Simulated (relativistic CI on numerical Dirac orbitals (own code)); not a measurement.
## What each ingredient does to the levels of Md XXVIII

Base calculation: Dirac-Coulomb-Breit CI, separate exchange-only KLI orbitals for each configuration, model QED, unscaled Slater integrals.

Configuration list (outside the closed core [Kr] 4d10 4f14): 5s2.5p6.5d6, 5s2.5p6.5d5.5f, 5s2.5p5.5d7, 5s2.5p6.5d5.6s, 5s2.5p6.5d5.5g, 5s.5p6.5d7, 5s2.5p5.5d6.5f, 5s2.5p6.5d5.6p, 5s2.5p6.5d4.5f.6s, 5s2.5p5.5d6.5g, 5s.5p6.5d6.5f, 5s2.5p6.5d4.6s.6p, 5s2.5p6.5d5.7s, 5s.5p6.5d6.6s, 5p6.5d7.6p, 5s2.5p6.5d4.6s2, 5s2.5p6.5d3.5f.6s2, 5s2.5p6.5d3.5g.6s2, 5s2.5p5.5d4.5f.6s2, 5p6.5d8, 5p5.5d9, 5p5.5d8.5f. Double excitations out of closed p, d and f shells are left out; levels of such configurations are missing from the list, as are those of other unlisted configurations, and high levels can miss mixing partners. These lack a partner that the ground configuration has and come out too high: 5s2.5p5.5d6.5g.

Variants: (1) configuration mixing switched off. Shifts of the energy above 5s2.5p6.5d6 3F_4, in cm⁻¹, for the lowest level and the first level of each name with at least 55 % of one term (blank where a level changes its place among those of its configuration and J or its character, or is not in the variant):

| Level | Base | Δ(1) |
| --- | --- | --- |
| 5s2.5p6.5d6 3F_4 | 0 | 0 |
| 5s2.5p6.5d6 5D_3 | 137254 | -78 |
| 5s2.5p6.5d6 3G_5 | 159298 | +2414 |
| 5s2.5p6.5d6 3H_6 | 160144 | +3104 |
| 5s2.5p6.5d6 3P_1 | 208525 | +484 |
| 5s2.5p6.5d6 3F_3 | 214680 | +730 |
| 5s2.5p6.5d6 5D_2 | 291106 | -1527 |
| 5s2.5p6.5d6 5D_0 | 299198 | -3193 |
| 5s2.5p6.5d6 3H_5 | 314810 | +1398 |
| 5s2.5p6.5d6 1I_6 | 323510 | +2404 |
| 5s2.5p6.5d6 1D_2 | 418635 | +397 |
| 5s2.5p6.5d6 1S_0 | 459789 | -1969 |
| 5s2.5p5.5d7 5G°_6 | 1178043 | -14208 |
| 5s2.5p5.5d7 3P°_0 | 1197649 | -11552 |
| 5s2.5p5.5d7 5G°_5 | 1330555 | -7561 |

At this charge energies of transitions that change n are usually good to better than 1 %, and those within a shell (Δn = 0) to a few per cent. Terms inside the open d or f shell come out 10 to 20 % too wide with unscaled integrals.

Ionisation energy from the two ground configurations alone: base 793.996 eV. The NIST ASD value (theoretical) is 794 eV.

LS names give the leading component of a level, which can be under half, so a name can repeat, a term be missing and a line seem to break the LS rules.

Cost: of two timed runs behind this, the shorter took 16 s of wall time and the longer 17 s, on one thread of Intel Xeon Platinum 8488C (Sapphire Rapids). The hosts were shared with other jobs.
